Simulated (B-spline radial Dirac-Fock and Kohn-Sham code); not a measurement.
In the model described below, an M4 (3d3/2) vacancy in neutral polonium in the configuration [Xe] 4f14 5d10 6s2 6p4, lives for 0.23 fs, which corresponds to a natural width of 2.89 eV. Out of 1000 such holes, about 33 decay by emitting a photon, 56 by a Coster-Kronig transition that moves the hole within the M shell, and the rest by ordinary Auger emission. The strongest X-ray line is Mβ (M4-N6) at 2612.1 eV, with 95 % of the radiative rate. The strongest electron group is M4-N6N7 near 2396 eV, with 20 % of the non-radiative rate. The Coster-Kronig yields by final subshell (the deeper hole where both stay in the shell) are M5 0.056. The recommended width for the element is 2.68 eV (Campbell and Papp 2001).

Method: independent-particle rates on relativistic LDA orbitals of the hole state (multipoles up to L = 3, Coulomb Auger matrix elements, transition energies from Dirac-Fock). Computed with a radial finite-basis atomic code.
